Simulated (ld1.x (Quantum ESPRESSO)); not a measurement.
**Pseudopotential generation for carbon: TM, LDA (PZ), scalar-relativistic.**

C, norm-conserving Troullier–Martins (Kleinman–Bylander form), made with ld1.x (Quantum ESPRESSO) 7.5 (LDA (PZ), scalar-relativistic). Core none, reference 1s2 2s1 2p3. Waves: 1s (bound): rc 0.30 bohr; 2p (bound): rc 1.40 bohr; 3d channel at -0.2 Ry: rc 1.50 bohr. Local part: the d channel. Core correction: none.

Occupied shells without a wave of their own: 2s. They enter only through the test configuration that unscreens the potential.

All-electron outer shells of the reference configuration (LDA (PZ), scalar-relativistic, ld1.x):

```csv
shell,level (eV),outermost node (bohr),outermost maximum (bohr)
1s,-271.65,–,0.18
2s,-14.08,0.38,1.22
2p,-5.82,–,1.19
```

(1) Does this generation succeed?

Results:

(1) No. ld1.x (Quantum ESPRESSO) 7.5 stopped with "run_pseudo: Errors in PS-KS equation": the pseudo-atom solver did not find the valence states with the expected number of nodes, which is the usual sign of a ghost state. Before that it printed "Warning: n=1, l=0 expected 0 nodes, found 1".

The run behind this lasted 0.33 s of wall time on one thread (processor not recorded).
